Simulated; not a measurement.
A set of 12 reactions (group exchange), with CCSD(T)/CBS values in kJ/mol:

```csv
reaction,ΔE
`[BH2][SnH2][C]#C` + `[SiH3][SiH3]` → `[BH2][SnH2][SiH2][SiH3]` + `C#C`,-22.2
`[SiH3][O][SbH2]` + `[GaH2][GeH3]` → `[SiH3][GeH2][GaH2]` + `[OH][SbH2]`,71.3
`C=[CH][Al]([CH3])[CH3]` + SiH₄ → `C=[CH][Al]([CH3])[SiH3]` + CH₄,-12.0
`CBI` + `F/C=C/Br` → `CB/C=C/Br` + `FI`,118.0
`C[Si]([SiH3])(Cl)Cl` + `F[SiH2]N[SiH3]` → `F[SiH2]N[SiH2][SiH3]` + `C[SiH](Cl)Cl`,2.8
`C[Si](O)([AlH2])S` + SiH₄ → `C[Si](O)([SiH3])S` + `[AlH3]`,10.0
`[OH][AlH2]` + `C=NB[SeH]` → `[OH][AlH][BH][SeH]` + `C=N`,89.8
`CS[CH](O)[InH2]` + `[SiH3]CS` → `[SiH3][CH2][InH2]` + `CSC(O)S`,-22.0
`F[SiH](F)Br` + `O=COCS` → `O=CO[SiH](F)Br` + `FCS`,61.7
`CC1N=C1S` + `C[CH](F)[AlH2]` → `CC[CH](F)[AlH2]` + `SC1=NC1`,15.6
`F[SiH]([SiH3])O[SiH3]` + `FC[SiH2]F` → `F[SiH2]C(F)[SiH3]` + `O[SiH](F)[SiH3]`,115.2
`O[SiH](F)[SeH]` + `C=CN=C` → `C=C/N=C\[SeH]` + `O[SiH2]F`,94.8
```

Program: an electronic-structure code. Geometries: PBE0-D4/def2-TZVP. ΔE: electronic, gas phase. CBS: MP2 limit from def2 TZ/QZ plus the TZ coupled-cluster correction, frozen cores. This one scheme is used for every species. Double bonds are as drawn, so ΔE can hold a change between cis and trans. Functionals use def2-TZVPP. B3LYP here is the variant with VWN-RPA as its local correlation; programs differ in this. Elements past krypton have def2 core potentials. For Br, Ga, Ge, I, In, Sb, Se, Sn outer-core shells are correlated without core-valence functions, which leaves a few kJ/mol of doubt a bond. Scalar relativity is left out up to krypton. One conformer a species, not always the lowest. Close contacts that the SMILES don't draw, and that count in the energies: S···Al 2.50 Å in `C[Si](O)([AlH2])S`; In···S 2.82 Å in `CS[CH](O)[InH2]`.

Problem. Give the mean, mean absolute and largest difference (level minus CCSD(T)/CBS, kJ/mol) for: PBE0-D4, B3LYP-D4, ωB97X-V, ωB97M-V, PBE, PBE0, HF/def2-TZVPP, MP2/def2-TZVPP, SCS-MP2/def2-TZVPP, CCSD(T)/def2-TZVPP, MP2/def2-QZVPP, SCS-MP2/def2-QZVPP, MP2/CBS(def2), CCSD/CBS(def2). (Estimate.)

Solution. Computed: 
| level | mean | mean absolute | largest |
| --- | --- | --- | --- |
| PBE0-D4 | -1.9 | 6.2 | -13.2 |
| B3LYP-D4 | -0.1 | 4.3 | 18.6 |
| ωB97X-V | 0.2 | 2.8 | 7.2 |
| ωB97M-V | 1.6 | 3.4 | 11.4 |
| PBE | -3.3 | 8.8 | -20.5 |
| PBE0 | -1.0 | 5.9 | -12.7 |
| HF/def2-TZVPP | 7.7 | 14.4 | 30.4 |
| MP2/def2-TZVPP | 3.7 | 6.2 | 20.3 |
| SCS-MP2/def2-TZVPP | 3.7 | 6.4 | 14.6 |
| CCSD(T)/def2-TZVPP | 1.0 | 3.0 | 11.5 |
| MP2/def2-QZVPP | 3.1 | 4.8 | 11.0 |
| SCS-MP2/def2-QZVPP | 3.2 | 5.4 | 11.8 |
| MP2/CBS(def2) | 2.7 | 4.0 | 10.7 |
| CCSD/CBS(def2) | 0.8 | 2.1 | -4.4 |

The largest T1 diagnostic in the set is 0.015, for `O=COCS` (customary mark 0.02).

CCSD(T)/CBS is a level of theory with its own doubt, and the functionals carry their triple-zeta basis error, so these figures describe this set and don't rank the functionals.

Wall times of runs on species here (2 to 14 atoms): PBE0-D4/def2-TZVPP single point (47 runs), 0.25 to 7 s each on 2 to 4 threads, plus one NVIDIA H100 GPU for one of the runs; B97M-V/def2-TZVPP single point (36 runs), 0.85 to 21 s each on 2 to 4 threads; MP2/def2-QZVPP single point (39 runs), 4.6 to 49 s each on 2 to 4 threads, plus one NVIDIA H100 GPU for 2 of the runs; PBE0-D4/def2-TZVP vibrational analysis (36 runs), 1.7 s to 5 min each on 2 to 4 threads, plus one NVIDIA H100 GPU for 2 of the runs. They ran on various AMD EPYC, Arm Neoverse and Intel Xeon processors (where recorded). Some hosts and some GPUs were shared with other jobs. The program was a development build.
